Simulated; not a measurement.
Input (SVWN5/def2-TZVPD):

Input:
```yaml
crystal:
  periodic: [false, false, false]
  atoms:
    - {symbol: N, position_ang: [-1.11030711, 0.16665959, -0.15104767]}
    - {symbol: C, position_ang: [0.45712151, 0.32590879, -0.04544197]}
    - {symbol: O, position_ang: [1.08125206, -0.60514346, 0.26790685]}
    - {symbol: H, position_ang: [-1.35273715, -0.80107113, 0.08990419]}
    - {symbol: H, position_ang: [-1.59255276, 0.80418571, 0.49305279]}
    - {symbol: H, position_ang: [0.76560723, 1.34681413, -0.29461894]}
    - {symbol: H, position_ang: [-1.44091304, 0.36914904, -1.10160728]}
basis:
  gaussian:
    orbitals: def2-TZVPD
hamiltonian:
  xc: {name: SVWN5}
total_charge: 2
magnetization: {spin_polarized: true, initial_magnetization: 1}
```

Output:

```
WARN dft: RAYON_NUM_THREADS=1 ignored (pool sized by the plan → 1); use --threads N
Functional definition: SVWN5
integrals: 0.04 GiB planned
741 factors; their error is unknown
mean field: 0.53 GiB planned
mean field evaluation 1: about -4554.8072 eV, gradient 8.4e1 eV
mean field evaluation 2: about -4497.5883 eV, gradient 1.3e2 eV
mean field evaluation 4: about -4576.4236 eV, gradient 2.2e1 eV
mean field evaluation 8: about -4578.1514 eV, gradient 1.1e-1 eV
mean field evaluation 16: about -4578.1281 eV, gradient 5.0e-3 eV
mean field -4578.12813882 eV, -168.2431059351 hartree, gradient 1.2e-5 eV, S^2 0.754220; 0 other end points of the search recorded, 0 dependent functions left out
reference -4578.12816908 eV, -168.2431070469 hartree; 12, 11 occupied and 138, 139 virtual orbitals, 741 factors
Total energy: -4578.12816908 eV, -168.2431070469 hartree
```
